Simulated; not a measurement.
Isolated molecules relaxed with PBE0-D4/def2-TZVP; ΔE leaves out vibrations. CBS: MP2 limit from def2 TZ/QZ plus the TZ coupled-cluster correction, frozen cores. This one scheme is used for every species. Functionals use def2-TZVPP. Triplets are unrestricted, without spin–orbit coupling. Each species was taken in one conformer, which may not be the lowest.

`C=C(C)S[SiH3]` → `C=CS[SiH3]` + `[CH2]` (triplet)  (formal loss of a carbene)

```
          level  ΔE (eV)
        PBE0-D4     4.64
CCSD/def2-TZVPP     4.42
   HF/CBS(def2)     3.08
 CCSD/CBS(def2)     4.54
```

What does CCSD(T)/CBS give? (An estimate is asked.)

The program gave: +4.67 eV. The listed levels differ from it by -0.03, -0.25, -1.59, -0.13 eV.

Largest T1 diagnostic among the species: 0.012.

In def2-TZVPP, CCSD(T) changes the Hartree–Fock value by +1.47 eV (the triples alone add +0.13 eV) and MP2 changes it by +1.64 eV. The D4 term adds +0.16 eV with B3LYP and +0.09 eV with PBE0; it sums over pairs of atoms, weighted by their polarisabilities, and B3LYP, whose exchange is more repulsive, gets the larger term.

B3LYP here is the variant with VWN-RPA as its local correlation; programs differ in this.

CCSD(T)/CBS has its own doubt, a few kJ/mol and more with outer-core shells, so smaller differences from it don't rank the levels.

Wall times of runs on species here (3 to 13 atoms): PBE0-D4/def2-TZVPP single point (3 runs), 0.5 to 4.5 s each on 2 to 4 threads; PBE0-D4/def2-TZVP vibrational analysis (2 runs), 1.9 s to 3.6 min each on 2 threads. They ran on AMD EPYC 7R13 or Arm Neoverse V1 (where recorded). Some hosts were shared with other jobs. The program was a development build.
